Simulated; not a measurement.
Values are calculated unless marked as measured or tabulated.
Task: Coulomb parameter of the 5f shell of the curium ion Cm+ in the model configuration [Rn] 5f6 6d1 7s2, as a second difference U = [E(n + 1) + E(n - 1) - 2 E(n)] / (1)^2 with all orbitals relaxed. "Bare": the charge of the atom changes with n. "Screened": the 6d shell takes up the change at fixed total charge, which measures U(5f,5f) + U(6d,6d) - 2 U(5f,6d). Level of theory: Dirac Kohn-Sham, LDA (Slater exchange, Perdew-Wang correlation), spin-unpolarised, spherical densities, finite nucleus; open shells are shared between the two j in proportion to 2j + 1; Fermi nuclear charge, rms radius 5.8153 fm (a radial shooting solver on a logarithmic mesh with Libxc functionals). Estimate both.

Result: U(bare) = 12.944 eV, U(screened by 6d) = 2.940 eV, against the Slater integral F0(5f,5f) = 20.831 eV with frozen orbitals.

Cost: 5 timed runs behind this took 0.23 to 0.27 s of wall time each (median 0.26 s), on one thread (processor not recorded).
